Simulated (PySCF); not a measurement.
# `FC[C@@H]1CC=COC1`, C6H9FO

Cartesian coordinates in Å; atom numbers follow the order of the lines, from 1:
```xyz
17

F    -2.060   -0.512   -1.583
C    -2.030   -0.309   -0.225
C    -0.600   -0.093    0.258
C     0.036    1.152   -0.367
C     1.511    1.141   -0.095
C     2.143    0.045    0.302
O     1.579   -1.181    0.459
C     0.279   -1.302   -0.080
H    -2.651    0.570   -0.026
H    -2.477   -1.197    0.234
H    -0.628    0.021    1.347
H    -0.412    2.056    0.054
H    -0.155    1.162   -1.445
H     2.053    2.064   -0.208
H     3.194    0.022    0.550
H    -0.134   -2.222    0.340
H     0.344   -1.405   -1.172
```

Theory: PySCF, GIAO HF/pcSseg-1 magnetisability, rotational g tensor and spin-rotation constants, non-relativistic, gas phase. Geometry: GFN2-xTB.

(1) Give the nuclear spin-rotation constants along the inertial axes (H = +C I·J) beside the isotropic shieldings.

(2) How do the rotational constants and the g tensor change when H9, H10, H11, H12, H13, H14, H15, H16, H17 are replaced by deuterium?

Answers

(1) Rotational constants 4.1122, 1.4776, 1.2325 GHz. A star marks the isotopologue with that one atom substituted, in its own axes.
```csv
atom,isotope,Caa (kHz),Cbb (kHz),Ccc (kHz),mean (kHz),σ (ppm)
F1,19F,-0.425,-0.099,0.355,-0.056,465.3
H9,1H,-0.285,0.005,-0.104,-0.128,27.7
H10,1H,-0.326,0.031,-0.113,-0.136,27.6
H11,1H,-0.388,-0.184,0.017,-0.185,30.8
H12,1H,-0.419,-0.037,-0.085,-0.180,30.5
H13,1H,-0.333,-0.140,-0.007,-0.160,29.7
H14,1H,-0.230,0.045,-0.142,-0.109,27.3
H15,1H,0.412,-0.162,-0.130,0.040,25.7
H16,1H,-0.395,0.040,-0.105,-0.154,28.1
H17,1H,-0.424,-0.145,0.055,-0.172,28.4
C2,13C*,0.978,0.377,0.209,0.521,114.5
C3,13C*,0.644,0.259,0.160,0.354,160.4
C4,13C*,0.601,0.211,0.150,0.321,171.3
C5,13C*,1.440,0.462,0.153,0.685,88.6
C6,13C*,1.954,0.497,0.232,0.894,41.2
O7,17O*,-0.768,-0.148,-0.035,-0.317,267.4
C8,13C*,0.657,0.329,0.261,0.416,130.4
```
For the geometry as given, no vibrational averaging.

(2) Constants 3.3760, 1.3401, 1.1088 GHz; g -0.0222, -0.0133, -0.0055, against -0.0260, -0.0147, -0.0063 before.

Cost: the PySCF run behind this (17 atoms in its input) took 18 s (wall time) on one thread of Intel Xeon 6975P-C, with a peak memory of 0.81 GiB. The host was shared with other jobs.
